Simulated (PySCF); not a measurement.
One of the candidates below gave these computed data.

All candidates are C5H8N2S.

* Polarisability: 87.7 au [PBE0/def2-SVPD]
* UV, first state: lowest singlet excitation: 5.28 eV (235 nm, f = 0.001) [TDDFT PBE0/def2-SVPD]
* Dipole: 2.29 D [PBE0/def2-SVPD]
* UV, strongest line: among the 8 lowest singlet transitions: S2 at 5.81 eV (213 nm, f = 0.103) [TDDFT PBE0/def2-SVPD]
* Triplet: lowest triplet excitation (Tamm–Dancoff): 4.01 eV [TDA PBE0/def2-SVPD]
* Rotational structure: rotational constants A, B, C: 3.452, 1.260, 1.147 GHz [GFN2-xTB]

Electronic properties: PySCF, gas phase, density fitting. Levels stand in brackets. Geometry: GFN2-xTB, one conformer, isolated molecule.

**Question.** Which candidate is it?
A. `CCc1nsnc1C`
B. `CC(C)c1nncs1`
C. `CCCc1cnsn1`
D. `CC(C)c1ncns1`

**Answer.** D. It is `CC(C)c1ncns1`. Numbering: `[CH3:1][CH:2]([CH3:3])[c:4]1[n:5][cH:6][n:7][s:8]1`. Its formula, C5H8N2S, gives 3 degrees of unsaturation: 1 ring and 2 π bonds in the structure found (Kekulé form). S1 is mainly HOMO−1→LUMO (weight 0.99); the largest Löwdin shares of the orbital it empties are 0.52 on a pyridine-type nitrogen, 0.20 on a pyridine-type nitrogen, 0.12 on the ring sulfur and 0.06 on the substituted aromatic carbon, of the orbital it fills 0.25 on the substituted aromatic carbon, 0.25 on the ring sulfur, 0.18 on a pyridine-type nitrogen and 0.12 on a pyridine-type nitrogen. By its constants the optimised geometry is an asymmetric top.

The others, at the same levels:
- `CCCc1cnsn1` fails: its computed lowest singlet excitation is 5.03 eV (246 nm, f = 0.000) (against 5.28 eV), strongest line among the 8 lowest singlet transitions is S2 at 5.51 eV (225 nm, f = 0.179) (against S2 at 5.81 eV) and rotational constant A is 3.909 GHz (against 3.452 GHz).
- `CCc1nsnc1C` fails: its computed lowest singlet excitation is 5.07 eV (245 nm, f = 0.000) (against 5.28 eV), strongest line among the 8 lowest singlet transitions is S2 at 5.43 eV (229 nm, f = 0.206) (against S2 at 5.81 eV) and rotational constant A is 2.761 GHz (against 3.452 GHz).
- `CC(C)c1nncs1` fails: its computed lowest singlet excitation is 4.67 eV (266 nm, f = 0.000) (against 5.28 eV), strongest line among the 8 lowest singlet transitions is S4 at 6.09 eV (204 nm, f = 0.133) (against S2 at 5.81 eV) and dipole moment is 3.03 D (against 2.29 D).

Each candidate is one conformer, not necessarily the lowest. Dipoles, sizes and rotational constants follow the conformer. The torsions of the flexible species, by atom-mapped SMILES:
- `[CH3:1][CH:2]([CH3:3])[c:4]1[n:5][cH:6][n:7][s:8]1`: C1–C2–C4–N5 -56°
- `[CH3:1][CH2:2][CH2:3][c:4]1[cH:5][n:6][s:7][n:8]1`: C1–C2–C3–C4 -66°, C2–C3–C4–C5 -75°
- `[CH3:1][CH2:2][c:3]1[n:4][s:5][n:6][c:7]1[CH3:8]`: C1–C2–C3–N4 90°
- `[CH3:1][CH:2]([CH3:3])[c:4]1[n:5][n:6][cH:7][s:8]1`: C1–C2–C4–N5 -61°

Run times: 4 timed runs behind this (TDDFT PBE0/def2-SVPD; inputs of 16 atoms) took 42 to 76 s of wall time each, on one thread of Arm Neoverse V1 or Intel Xeon Platinum 8259CL (where recorded). Some hosts were shared, so the times are rough.
